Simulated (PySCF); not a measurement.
Isomers of C4H9FGe. Method: PBE0-D3(BJ)/def2-SVP geometry optimisation, gas phase (PySCF 2.14.0). One conformer each; no zero-point energy, no entropy. No frequencies were run at this level. Point groups hold within 0.08 Å.

Problem. Order them by energy at this level, lowest first, and give relative energies in kcal/mol.
A. `[CH3:1][C@@H:2]1[GeH2:3][CH2:4][C@@H:5]1[F:6]` with C1–C2–Ge3–C4 -142°, C2–Ge3–C4–C5 20°, Ge3–C4–C5–F6 88°, C1–C2–C5–C4 155°
B. `[CH2:1]=[CH:2][C@H:3]([GeH3:4])[CH2:5][F:6]` with C1–C2–C3–Ge4 -110°, C2–C3–C5–F6 169°
C. `[CH3:1][Ge@H:2]1[CH2:3][C@@H:4]([F:5])[CH2:6]1` with C1–Ge2–C3–C4 92°, Ge2–C3–C4–F5 -89°, C3–C4–C6–Ge2 -25°, C1–Ge2–C6–C4 -92°
D. `[F:1][C@H:2]1[CH2:3][CH2:4][GeH2:5][CH2:6]1` with F1–C2–C3–C4 65°, C2–C3–C4–Ge5 35°, C3–C4–Ge5–C6 -10°, C4–Ge5–C6–C2 -16°

Solution. D (0.0), C (13.4), A (18.9), B (30.1).

As drawn, the highest has a C=C bond outside aromatic rings, which the lowest lacks.

```
                          SMILES       E (Eh)  E rel (kcal/mol)  dipole (D)  point group     A, B, C (MHz)
       F[C@H]1C[CH2][GeH2][CH2]1  -2333.70210               0.0        1.65           C1  3897, 1855, 1583
[CH3][Ge@H]1[CH2][C@@H](F)[CH2]1  -2333.68083              13.4        1.24           Cs  3766, 1932, 1697
     C[C@@H]1[GeH2][CH2][C@@H]1F  -2333.67196              18.9        1.65           C1  3237, 2048, 1523
              C=C[C@H]([GeH3])CF  -2333.65409              30.1        1.57           C1  2299, 1823, 1086
```

Problem. How do the relative energies change in single points at B3LYP/def2-SVPD (no added dispersion term) on the same geometries?

Solution. 
```
                          SMILES  PBE0-D3(BJ)/def2-SVP (kcal/mol)  B3LYP/def2-SVPD (kcal/mol)  shift
       F[C@H]1C[CH2][GeH2][CH2]1                              0.0                         0.0    0.0
[CH3][Ge@H]1[CH2][C@@H](F)[CH2]1                             13.4                        12.3   -1.1
     C[C@@H]1[GeH2][CH2][C@@H]1F                             18.9                        18.6   -0.3
              C=C[C@H]([GeH3])CF                             30.1                        23.4   -6.7
```

Each column counts from its own lowest isomer. The order is unchanged; the largest shift is 6.7 kcal/mol.

Problem. As an exercise, what shares would exp(−E/RT) give at 2000 K from these electronic energies alone (no entropy, no degeneracies)?

Solution. RT = 3.974 kcal/mol: F[C@H]1C[CH2][GeH2][CH2]1 95.8 %, [CH3][Ge@H]1[CH2][C@@H](F)[CH2]1 3.3 %, C[C@@H]1[GeH2][CH2][C@@H]1F 0.8 %, C=C[C@H]([GeH3])CF under 0.1 %.

Wall times with 15 atoms in the input: TDDFT B3LYP/def2-SVPD (4 runs), 52 to 88 s each; PBE0-D3(BJ)/def2-SVP geometry optimisation (4 runs), 81 s to 2.1 min each. They ran on one thread of Intel Xeon Platinum 8488C (where recorded). The times give a sense of scale, and aren't a controlled comparison. Some hosts were shared with other jobs.
